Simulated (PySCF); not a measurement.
Isomers of C8H18N2, mass 142.147 u with the commonest isotopes. Theory: PBE0-D3(BJ)/def2-SVP geometry optimisation, gas phase in PySCF. One conformer each, none proved a minimum here; rigid rotors.

Task: Order these by out-of-plane moment Σ m c² = (Ia + Ib − Ic)/2, smallest first.
A. `[CH3:1][NH:2][N:3]([CH2:4][CH:5]([CH3:6])[CH3:7])[CH:8]1[CH2:9][CH2:10]1` with C1–N2–N3–C4 -148°, N2–N3–C4–C5 67°, N3–C4–C5–C6 -173°, N2–N3–C8–C9 -87°
B. `[CH3:1][NH:2][N:3]([CH:4]1[CH2:5][CH2:6]1)[C:7]([CH3:8])([CH3:9])[CH3:10]` with C1–N2–N3–C4 -97°, N2–N3–C4–C5 75°
C. `[CH3:1][CH2:2][C@@H:3]([CH3:4])[N:5]1[CH2:6][CH2:7][CH2:8][N:9]1[CH3:10]` with C1–C2–C3–C4 175°, C2–C3–N5–C6 -62°, C3–N5–C6–C7 -143°, N5–C6–C7–C8 31°, C6–C7–C8–N9 -38°, C7–C8–N9–C10 -90°
D. `[CH3:1][CH:2]([CH3:3])/[CH:4]=[N:5]\[NH:6][C:7]([CH3:8])([CH3:9])[CH3:10]` with C1–C2–C4–N5 -73°, C4–N5–N6–C7 -161°

Result: B (74.03 u·Å²), A (78.43 u·Å²), D (81.03 u·Å²), C (120.00 u·Å²).

Task: Order these by dipole moment, largest first.
A. `[CH3:1][NH:2][N:3]([CH:4]1[CH2:5][CH2:6]1)[C:7]([CH3:8])([CH3:9])[CH3:10]` with C1–N2–N3–C4 -97°, N2–N3–C4–C5 75°
B. `[CH3:1][CH:2]([CH3:3])/[CH:4]=[N:5]\[NH:6][C:7]([CH3:8])([CH3:9])[CH3:10]` with C1–C2–C4–N5 -73°, C4–N5–N6–C7 -161°
C. `[CH3:1][NH:2][N:3]([CH2:4][CH:5]([CH3:6])[CH3:7])[CH:8]1[CH2:9][CH2:10]1` with C1–N2–N3–C4 -148°, N2–N3–C4–C5 67°, N3–C4–C5–C6 -173°, N2–N3–C8–C9 -87°

Result: B (1.74 D), C (1.36 D), A (1.07 D).

Task: Order these by radius of gyration √(Σ m r²/M), smallest first.
A. `[CH3:1][NH:2][N:3]([CH2:4][CH:5]([CH3:6])[CH3:7])[CH:8]1[CH2:9][CH2:10]1` with C1–N2–N3–C4 -148°, N2–N3–C4–C5 67°, N3–C4–C5–C6 -173°, N2–N3–C8–C9 -87°
B. `[CH3:1][CH:2]([CH3:3])/[CH:4]=[N:5]\[NH:6][C:7]([CH3:8])([CH3:9])[CH3:10]` with C1–C2–C4–N5 -73°, C4–N5–N6–C7 -161°
C. `[CH3:1][NH:2][N:3]([CH:4]1[CH2:5][CH2:6]1)[C:7]([CH3:8])([CH3:9])[CH3:10]` with C1–N2–N3–C4 -97°, N2–N3–C4–C5 75°

Result: C (2.163 Å), A (2.372 Å), B (2.551 Å).

```
             SMILES  point group  Ia (u·Å²)  Ib (u·Å²)  Ic (u·Å²)      κ  μa (D)  μb (D)  μc (D)
   CNN(CC(C)C)C1CC1           C1     276.45     601.90     721.49  -0.75    1.15    0.03    0.73
 CNN(C1CC1)C(C)(C)C           C1     319.43     419.35     590.73  -0.04    0.76    0.17    0.74
CC(C)/C=N\NC(C)(C)C           C1     197.60     808.54     844.08  -0.97    0.29    0.82    1.50
CC[C@@H](C)N1CCCN1C           C1     264.45     532.67     557.12  -0.92    0.68    0.32    0.67
```

Timing: 4 timed runs behind this (PBE0-D3(BJ)/def2-SVP geometry optimisation; inputs of 28 atoms) needed 4.3 to 6.7 min of wall time each, on one thread of various Arm Neoverse processors. The hosts were shared with other jobs.
